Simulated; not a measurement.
Reactions of `B[O][GaH2]`.

Computed with an electronic-structure code on PBE0-D4/def2-TZVP structures; ΔE is electronic, products minus reactants. CCSD(T)/CBS adds triple-zeta CCSD(T) − MP2 to the extrapolated MP2 energy (def2 sets, frozen cores). This one scheme is used for every species. Functionals use def2-TZVPP. No spin–orbit coupling; open shells (•) take unrestricted orbitals. Elements past krypton have def2 core potentials. For Ga, Sb, Se outer-core shells are correlated without core-valence functions, which leaves a few kJ/mol of doubt a bond. Scalar relativity is left out up to krypton. Each species was taken in one conformer, which may not be the lowest. Close contacts that the SMILES don't draw, and that count in the energies: Se···B 2.27 Å in `BC(N)=[Se]`.

| reaction | CCSD(T)/CBS(def2) (kJ/mol) |
| --- | --- |
| `B[O][GaH2]` → `[BH2]`• + `[O][GaH2]`• | 644 |
| `B[O][GaH2]` + `N=CO` → `BN=CO` + `[OH][GaH2]` | 29 |
| `B[O][GaH2]` + CH₃SH → `C[S][GaH2]` + `BO` | ? |
| `B[O][GaH2]` + `B[SiH2]COC` → `CO[CH2][GaH2]` + `BO[SiH2]B` | ? |
| `B[O][GaH2]` + `NC=[Se]` → `BC(N)=[Se]` + `[OH][GaH2]` | 74 |
| `B[O][GaH2]` + `[OH][SbH2]` → `[GaH2][O][SbH2]` + `BO` | -21 |
| `B[O][GaH2]` → `O[BH][GaH2]` | ? |
| `B[O][GaH2]` + `N=C(Cl)CO` → `O[CH2][GaH2]` + `BOC(=N)Cl` | 161 |
| `B[O][GaH2]` + H₂ → `[GaH3]` + `BO` | 46 |

Question: Fill in the missing values. (Best estimate.)

Answer: Computed: `B[O][GaH2]` + CH₃SH → `C[S][GaH2]` + `BO`: -41.3 kJ/mol; `B[O][GaH2]` + `B[SiH2]COC` → `CO[CH2][GaH2]` + `BO[SiH2]B`: -9.1 kJ/mol; `B[O][GaH2]` → `O[BH][GaH2]`: +84.4 kJ/mol.

Largest T1 diagnostic: 0.019, for `[O][GaH2]`•.

Wall times of runs on species here (2 to 14 atoms): PBE0-D4/def2-TZVPP single point (22 runs), 0.05 to 7.5 s each; PBE0-D4/def2-TZVP vibrational analysis (20 runs), 0.15 s to 3.9 min each. They ran on 2 to 4 threads of various AMD EPYC, Arm Neoverse and Intel Xeon processors (where recorded). Some hosts were shared, and the program was a development build.
